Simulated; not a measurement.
Harmonic frequencies (cm⁻¹) at PBE0-D4/def2-TZVP from the program: 265, 378, 415, 612, 629, 691, 785, 810, 914, 940, 947, 957, 1012, 1090, 1126, 1245, 1260, 1307, 1401, 1428, 1602, 1704, 3039, 3068, 3232, 3254, 3266.

Question: Which molecule is it?
A. `FC1=CCC=C1`
B. `N#Cc1ccc[nH]1`
C. `N#Cc1ccccn1`
D. `O=Cc1ccco1`

Answer: A.

Wall times of runs on species here: PBE0-D4/def2-TZVP vibrational analysis (4 runs), 2.3 to 4.2 min each. They ran on 2 to 4 threads of AMD EPYC 7R13 or Arm Neoverse V1 (where recorded), plus one NVIDIA H100 GPU for one of the runs. Some shared hosts and GPUs; development build.
